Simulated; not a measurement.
Np IV, configuration [Hg] 5f4 6p4 6d2 (not the ground configuration).

Method: scalar-relativistic Kohn-Sham, PBE, spin-polarised, spherical densities, finite nucleus; open shells are filled with parallel spins first (spin-orbit coupling, left out, can overturn this in heavy ions); Fermi nuclear charge, rms radius 5.7436 fm; computed with a radial shooting solver on a logarithmic mesh with Libxc functionals.

Energy parts (hartree):
| part | energy |
|---|---|
| total | -28745.4010 |
| kinetic | 33912.3746 |
| electron-nucleus | -72766.2241 |
| Hartree | 10588.7694 |
| exchange-correlation | -480.3210 |

Orbitals (lengths in bohr, moments of r in powers of bohr; r(90%) holds 90 % of the orbital's charge):
1s up: occ. 1; eigenvalue (hartree) -4375.132; r(90%) 0.0249
1s down: occ. 1; eigenvalue (hartree) -4375.129; r(90%) 0.0249
2s up: occ. 1; eigenvalue (hartree) -822.4137; r(90%) 0.0882
2s down: occ. 1; eigenvalue (hartree) -822.4102; r(90%) 0.0882
2p up: occ. 3; eigenvalue (hartree) -681.3740; r(90%) 0.0862
2p down: occ. 3; eigenvalue (hartree) -681.3699; r(90%) 0.0862
3s up: occ. 1; eigenvalue (hartree) -209.2141; r(90%) 0.214
3s down: occ. 1; eigenvalue (hartree) -209.1967; r(90%) 0.214
3p up: occ. 3; eigenvalue (hartree) -170.1421; r(90%) 0.224
3p down: occ. 3; eigenvalue (hartree) -170.1238; r(90%) 0.224
3d up: occ. 5; eigenvalue (hartree) -136.6801; r(90%) 0.211
3d down: occ. 5; eigenvalue (hartree) -136.6648; r(90%) 0.211
4s up: occ. 1; eigenvalue (hartree) -54.46278; r(90%) 0.450
4s down: occ. 1; eigenvalue (hartree) -54.44854; r(90%) 0.450
4p up: occ. 3; eigenvalue (hartree) -41.69574; r(90%) 0.490
4p down: occ. 3; eigenvalue (hartree) -41.68314; r(90%) 0.490
4d up: occ. 5; eigenvalue (hartree) -29.00135; r(90%) 0.520
4d down: occ. 5; eigenvalue (hartree) -28.98740; r(90%) 0.520
4f up: occ. 7; eigenvalue (hartree) -15.61967; r(90%) 0.538
4f down: occ. 7; eigenvalue (hartree) -15.60008; r(90%) 0.537
5s up: occ. 1; eigenvalue (hartree) -13.01068; r(90%) 0.922
5s down: occ. 1; eigenvalue (hartree) -12.94884; r(90%) 0.920
5p up: occ. 3; eigenvalue (hartree) -9.04807; r(90%) 1.05
5p down: occ. 3; eigenvalue (hartree) -8.97013; r(90%) 1.04
5d up: occ. 5; eigenvalue (hartree) -4.91356; r(90%) 1.25
5d down: occ. 5; eigenvalue (hartree) -4.81358; r(90%) 1.25
6s up: occ. 1; eigenvalue (hartree) -2.88919; r(90%) 2.01
6s down: occ. 1; eigenvalue (hartree) -2.72112; r(90%) 2.00
6p up: occ. 3; eigenvalue (hartree) -1.90166; r(90%) 2.44
6p down: occ. 1; eigenvalue (hartree) -1.73096; r(90%) 2.47
5f up: occ. 4; eigenvalue (hartree) -1.20614; r(90%) 2.06
5f down: occ. 0; eigenvalue (hartree) -1.06135; r(90%) 2.05
6d up: occ. 2; eigenvalue (hartree) -0.95610; r(90%) 3.44
6d down: occ. 0; eigenvalue (hartree) -0.82106; r(90%) 3.62

The highest occupied level is 6d up at -26.017 eV. The configuration is held as typed, so some empty levels lie below it. Spin moment in Bohr magnetons: 8. The spin density at the nucleus is -67.26 e/bohr^3 (1s -3.48, 2s -1.16, 3s -8.48, 4s 11.17, 5s -40.31, 6s -25.00).

Run on one thread of a shared host, so times are rough (Arm Neoverse N1): 0.45 s of CPU time, 0.45 s wall, 15 iterations on 2259 mesh points.
